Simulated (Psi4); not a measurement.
Someone meant to run CCSD/pcseg-1 (Psi4) on CH₄N, charge -1, singlet, at a GFN2-xTB geometry (a gas-phase anion, which may not be bound at this level).

Psi4 was given this input:
```
memory 2 GB

molecule mol {
-1 1
C 
N  1 1.565855
H  2 1.026490 1 104.531938
H  2 1.026490 3 104.409292 1 -109.525755
H  1 1.147631 1 101.420203 3 73.035984
H  1 1.147631 5 101.608587 2 -104.342471
}

set {
  basis pcseg-1
  reference rhf
}

energy('ccsd')
print_variables()
```

The log (banner, timings and long lists left out):

```
Traceback (most recent call last):
  File "psi4", line 375, in <module>
  File "<string>", line 15, in <module>
  File "site-packages/psi4/driver/molutil.py", line 288, in geometry

RuntimeError:
Fatal Error: Atom used multiple times on line
The most recent 5 function calls were:

psi::PsiException::PsiException(std::__cxx11::basic_string<char, std::char_traits<char>, std::allocator<char> >, char const*, int)

Printing out the relevant lines from the Psithon --> Python processed input file:
    from psi4.driver.wrapper_database import database, db, DB_RGT, DB_RXN
    from psi4.driver.wrapper_autofrag import auto_fragments
    psi4_io = core.IOManager.shared_object()
    core.set_memory_bytes(2000000000)

--> mol = geometry("""
    -1 1
    C
    N  1 1.565855
    H  2 1.026490 1 104.531938
    H  2 1.026490 3 104.409292 1 -109.525755

!----------------------------------------------------------------------------------!
!                                                                                  !
! Fatal Error: Atom used multiple times on line                                    !
! The most recent 5 function calls were:                                           !
! psi::PsiException::PsiException(std::__cxx11::basic_string<char,                 !
!     std::char_traits<char>, std::allocator<char> >, char const*, int)            !
!                                                                                  !
!----------------------------------------------------------------------------------!
```

What went wrong, and how is it mended?

Row 5 names one atom for both the bond and the angle. The program stops before any SCF cycle: `Fatal Error: Atom used multiple times on line`. Mend: name two different atoms.
```diff
 H  2 1.026490 3 104.409292 1 -109.525755
-H  1 1.147631 1 101.420203 3 73.035984
+H  1 1.147631 2 101.420203 3 73.035984
 H  1 1.147631 5 101.608587 2 -104.342471
```
The mended run converges to -94.83744 Eh.
